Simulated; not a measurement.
The europium ion Eu4+, 59 electrons, occupied as [Kr] 4d10 4f5 5s2 5p5 6p1 (not the ground configuration).

Method: scalar-relativistic Kohn-Sham, PBE, spin-unpolarised, spherical densities, point nucleus; computed with a radial shooting solver on a logarithmic mesh with Libxc functionals.

Energy parts (eV):
part                      energy
total                 -294955.48
kinetic                316040.73
electron-nucleus      -715526.28
Hartree                111054.77
exchange-correlation    -6524.70

Orbitals (lengths in bohr, moments of r in powers of bohr; <r^-3> diverges for s and p1/2):
| orbital | occ. | eigenvalue (eV) | <r^-3> |
|---|---|---|---|
| 1s | 2 | -48431.17 | - |
| 2s | 2 | -8003.856 | - |
| 2p | 6 | -7137.127 | 10780 |
| 3s | 2 | -1810.050 | - |
| 3p | 6 | -1540.377 | 2245 |
| 3d | 10 | -1179.974 | 303.8 |
| 4s | 2 | -407.7575 | - |
| 4p | 6 | -318.6999 | 502.2 |
| 4d | 10 | -194.5505 | 57.09 |
| 4f | 5 | -59.6961 | 8.187 |
| 5s | 2 | -95.1657 | - |
| 5p | 5 | -71.5644 | 83.12 |
| 6p | 1 | -27.8701 | 18.48 |

The highest occupied level is 6p at -27.870 eV. Summed over all electrons, <r^2> = 40.86 bohr^2, which gives a Langevin (diamagnetic) susceptibility term of -32.4 x 10^-6 cm^3/mol.

Cost: the run behind this took 0.2 s (wall time) on one thread (processor not recorded).
